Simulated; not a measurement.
Ionisation ladder of antimony, from Sb to Sb7+. Each ion is in the ground configuration listed by NIST, and IE = E(next ion) - E(this ion). All-electron calculation, scalar-relativistic Kohn-Sham, r2SCAN, spin-polarised, spherical densities, finite nucleus; open shells are filled with parallel spins first (spin-orbit coupling, left out, can overturn this in heavy ions); meta-GGA in the generalised Kohn-Sham scheme; Fermi nuclear charge, rms radius 4.6802 fm. Program: a radial shooting solver on a logarithmic mesh with Libxc functionals.

species      configuration  IE, Delta-SCF (eV)  -e(HOMO) (eV)     HOMO  IE, NIST (eV)       kind  error (eV)
Sb       [Kr] 4d10 5s2 5p3               9.315          5.827    5p up          8.608       exp.      +0.707
Sb+      [Kr] 4d10 5s2 5p2              16.761         12.940    5p up          16.63       exp.      +0.135
Sb2+     [Kr] 4d10 5s2 5p1              24.591         20.658    5p up         25.324       exp.      -0.732
Sb3+         [Kr] 4d10 5s2              43.502         39.038       5s          43.80       exp.      -0.302
Sb4+         [Kr] 4d10 5s1              55.155         50.496    5s up           55.0  semi-emp.      +0.155
Sb5+             [Kr] 4d10              100.14         90.349       4d          99.51       exp.        +0.6
Sb6+              [Kr] 4d9              120.31         110.12  4d down            117     theory        +3.3
Sb7+              [Kr] 4d8              141.22         130.68  4d down            139     theory        +2.2

Reference values: NIST Atomic Spectra Database (exp. = measured, semi-emp. = semi-empirical, theory = theoretical value adopted there). Errors are taken from the NIST values before rounding. The ionisation energy per charge of the ion left behind rises most, in proportion, at Sb5+ ([Kr] 4d10), from 11.031 to 16.691 eV. Against the entries that are not theoretical the mean signed error is +1.1 % and the largest +8.2 %. Open shells are spherical and high-spin; term and fine-structure splittings are not resolved. Spin-orbit splitting is averaged out at the scalar-relativistic level.

Run times: 9 timed runs behind this took 0.17 to 3.6 s of wall time each (median 0.19 s), on one thread (processor not recorded).
